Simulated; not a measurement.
Reaction (isomerisation): `[CH3][SnH]([AlH2])[SiH3]` → `[CH3][AlH][SiH2][SnH3]`

Isolated molecules relaxed with PBE0-D4/def2-TZVP; ΔE leaves out vibrations. CBS: MP2 limit from def2 TZ/QZ plus the TZ coupled-cluster correction, frozen cores. Functionals use def2-TZVPP. B3LYP here is the variant with VWN-RPA as its local correlation; programs differ in this. Elements past krypton have def2 core potentials. For Sn outer-core shells are correlated without core-valence functions, which leaves a few kJ/mol of doubt a bond. One conformer a species, not always the lowest.

```json
{"level": "PBE-D4", "ΔE (kJ/mol)": "3.6", "difference from CCSD(T)/CBS": "-13.3"}
{"level": "B3LYP-D4", "ΔE (kJ/mol)": "10.5", "difference from CCSD(T)/CBS": "-6.4"}
{"level": "ωB97X-V", "ΔE (kJ/mol)": "6.4", "difference from CCSD(T)/CBS": "-10.5"}
{"level": "PBE", "ΔE (kJ/mol)": "2.3", "difference from CCSD(T)/CBS": "-14.6"}
{"level": "r2SCAN", "ΔE (kJ/mol)": "3.5", "difference from CCSD(T)/CBS": "-13.4"}
{"level": "SCS-MP2/def2-TZVPP", "ΔE (kJ/mol)": "19.5", "difference from CCSD(T)/CBS": "2.6"}
{"level": "MP2/def2-QZVPP", "ΔE (kJ/mol)": "23.4", "difference from CCSD(T)/CBS": "6.5"}
{"level": "SCS-MP2/def2-QZVPP", "ΔE (kJ/mol)": "22.3", "difference from CCSD(T)/CBS": "5.4"}
{"level": "MP2/CBS(def2)", "ΔE (kJ/mol)": "25.9", "difference from CCSD(T)/CBS": "9.0"}
{"level": "CCSD/CBS(def2)", "ΔE (kJ/mol)": "16.9", "difference from CCSD(T)/CBS": "0.0"}
{"level": "CCSD(T)/CBS", "ΔE (kJ/mol)": "16.9", "difference from CCSD(T)/CBS": "0"}
```

Largest T1 diagnostic among the species: 0.013.

CCSD(T)/CBS has its own doubt, a few kJ/mol and more with outer-core shells, so smaller differences from it don't rank the levels.

Wall times of runs on species here (13 atoms): PBE-D4/def2-TZVPP single point (2 runs), 2.5 to 2.7 s each; PBE0-D4/def2-TZVPP single point (2 runs), 3.3 to 3.6 s each; wB97X-V/def2-TZVPP single point (2 runs), 7 to 9.5 s each; MP2/def2-QZVPP single point (2 runs), 24 to 25 s each; CCSD(T)/def2-TZVPP single point (2 runs), 2.8 to 4.1 min each; PBE0-D4/def2-TZVP vibrational analysis, 3.9 min. They ran on 4 threads of Arm Neoverse V2 or Intel Xeon Platinum 8488C (where recorded). Some hosts were shared with other jobs. The program was a development build.
